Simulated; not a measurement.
Results of a calculation; reference values are marked as such.
The nobelium ion No3+, 99 electrons, occupied as [Rn] 5f13.

Code: a radial shooting solver on a logarithmic mesh with Libxc functionals. Model: Dirac Kohn-Sham, PW91, spin-unpolarised, spherical densities, point nucleus; open shells are shared between the two j in proportion to 2j + 1.

Energy parts (eV):
total: -1001732.48
kinetic: 1320806.60
electron-nucleus: -2671363.97
Hartree: 364768.95
exchange-correlation: -15944.06

Orbitals (lengths in bohr, moments of r in powers of bohr):
orbital     occ.  eigenvalue (eV)      <r^2>      <r>
1s1/2          2        -150040.6  0.0001916  0.01157
2s1/2          2        -29210.09   0.002774  0.04770
2p1/2          2        -28235.24   0.001864  0.03802
2p3/2          4        -21734.03   0.003020  0.04974
3s1/2          2        -7625.071    0.01808   0.1251
3p1/2          2        -7186.492    0.01608   0.1168
3p3/2          4        -5648.105    0.02210   0.1377
3d3/2          4        -4992.070    0.01636   0.1180
3d5/2          6        -4702.065    0.01792   0.1240
4s1/2          2        -2073.981    0.08222   0.2695
4p1/2          2        -1871.463    0.08104   0.2665
4p3/2          4        -1450.088     0.1064   0.3060
4d3/2          4        -1140.594     0.1031   0.2991
4d5/2          6        -1066.907     0.1107   0.3103
4f5/2          6        -659.0537    0.09901   0.2921
4f7/2          8        -638.3418     0.1025   0.2974
5s1/2          2        -503.1379     0.3327   0.5452
5p1/2          2        -418.9605     0.3535   0.5608
5p3/2          4        -307.8634     0.4649   0.6434
5d3/2          4        -187.2461     0.5561   0.6997
5d5/2          6        -170.9603     0.6012   0.7275
6s1/2          2         -93.9437      1.592    1.194
6p1/2          2         -68.4369      1.957    1.320
6p3/2          4         -50.7137      2.802    1.579
5f5/2    5.57143         -37.7664      1.194   0.9938
5f7/2    7.42857         -35.3009      1.277    1.026

The highest occupied level is 5f7/2 at -35.301 eV. The density falls to 0.001 e/bohr^3 at r = 3.27 bohr.

The calculation behind this took 0.22 s of wall time on one thread of Arm Neoverse V2. The host was shared with other jobs, which can slow a run.
